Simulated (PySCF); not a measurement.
Zn(SH)(OSiH3) (H4OSSiZn), SMILES [Zn]([O][SiH3])[SH]. Atoms are numbered in the order given.

```xyz
8

Zn    -0.2653     0.3502     0.1877
S     -1.8003     1.0353     1.5547
H     -0.9028     1.1506     2.5768
O      0.9922    -0.1013    -0.9915
Si     1.7062    -1.5308    -1.4517
H      0.7032    -2.5220    -1.9979
H      2.4189    -2.2085    -0.3026
H      2.7194    -1.2493    -2.5282
```

The structure is a stationary point at PBE-D3(BJ)/def2-SVP. Other conformers were not sampled.

All values below come from PBE/def2-TZVP (PySCF).

ESP charges are fitted to the potential on shells at 1.4 to 2.0 van der Waals radii. Atomic charges (e):

```csv
atom,IAO,Löwdin,ESP fit,meta-Löwdin
Zn1,1.29,0.13,0.63,1.17
S2,-0.66,?,-0.37,-0.61
H3,0.11,0.08,0.14,0.12
O4,-1.09,?,-0.45,-1.01
Si5,0.80,0.09,0.21,0.67
H6,-0.15,?,-0.05,-0.12
H7,-0.15,?,-0.07,-0.12
H8,-0.14,?,-0.03,-0.10
```

Task: What belongs in the gaps? (The exact figures need the calculation; the answer reports its results.)

Result: 
- S2, Löwdin: 0.05
- O4, Löwdin: -0.21
- H6, Löwdin: -0.05
- H7, Löwdin: -0.05
- H8, Löwdin: -0.04
